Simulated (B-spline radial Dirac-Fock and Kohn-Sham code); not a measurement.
# Radiative decay of the K hole in Th²⁺

System: thorium as Th²⁺ in the configuration [Rn] 5f1 6d1, inside a Watson sphere of charge -2 and radius 3 Å (a model of the Madelung potential; inside it an electron's potential energy is raised by 9.6 eV).

The computed values come from a radial atomic solver: independent-particle radiative and Coulomb Auger rates from relativistic LDA hole-state orbitals, with Dirac-Fock energies.

```
 line  multipole  energy (eV)  width (meV)  share (%)
 K-L1         M1      89165.1         80.9     0.0973
  Kα2         E1      89950.0        24700       29.8
  Kα1         E1      93342.7        40100       48.2
 K-M1         M1     104451.7         25.9     0.0311
  Kβ3         E1     104805.4         4530       5.44
  Kβ1         E1     105589.5         8910       10.7
Kβ5''         E2     106150.1          153      0.184
 Kβ5'         E2     106308.8          177      0.213
Kβ2''         E1     108465.6         1120       1.35
 Kβ2'         E1     108669.4         2280       2.74
 K-N4         E2     108924.2         44.2     0.0532
 K-N5         E2     108961.9         51.3     0.0617
 K-O2         E1     109407.2          262      0.315
 K-O3         E1     109453.3          529      0.636
 K-P2         E1     109615.9         47.4     0.0570
 K-P3         E1     109623.8         91.5      0.110
```

The listed lines hold 100.0 % of the radiative rate. The radiative width is 83.1 eV in the length form and 85.1 eV in the velocity form; the two differ because the transition energies are not eigenvalue differences of the potential that gave the orbitals. Kα2/Kα1 is 0.617 and Kβ/Kα is 0.282.
